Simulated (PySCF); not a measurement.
Here is a job for PySCF.
```python
from pyscf import gto, scf, dft

mol = gto.Mole()
mol.atom = '''
    Si    0.000850    0.005274    0.923813
    Cl    1.016022    1.213194   -0.388268
    Cl   -1.016722   -1.217537   -0.372520
'''
mol.basis = '3-21g'
mol.charge = 0
mol.spin = 0
mol.verbose = 4
mol.build()

mf = dft.RKS(mol)
mf.xc = 'r2scan'
mf = mf.density_fit(auxbasis='def2-universal-jkfit')
mf.kernel()
```

Q: Predict the total energy from PySCF with DF-R2SCAN/3-21G.

A: -1203.805768 Ha

Q: What is the computed HOMO energy (DF-R2SCAN/3-21G)?

A: -7.16 eV

Q: Estimate the number of basis functions that DF-R2SCAN/3-21G returns for this input.

A: 39
